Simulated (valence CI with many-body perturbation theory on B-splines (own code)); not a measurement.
# Which ion has this spectrum?

A relativistic CI+MBPT calculation for an atom or ion with 16 electrons gives these levels (eV):

```csv
J,Parity,E,g
2,even,0.0,1.31
0,even,30.7,
2,odd,362.7,1.03
3,odd,376.2,1.05
1,odd,376.9,1.06
0,odd,377.5,
4,odd,735.5,1.23
2,even,741.5,0.76
2,odd,749.9,1.20
3,odd,775.6,1.20
0,even,781.8,
1,odd,794.3,1.06
3,even,1123.6,1.06
2,even,1140.1,1.15
```

The energies are calculated, and their last digits are not significant.

(1) Which is it?
A. Sg90+
B. Db89+
C. Lr87+
D. Rf88+

Results:

(1) C. Lr87+, ground level (3s^2 3p1/2^2 3p3/2^2) J=2.

Run time: the calculation behind this needed 8.7 min on one thread of Intel Xeon at 2.3 GHz. The host was shared, so the time is rough.
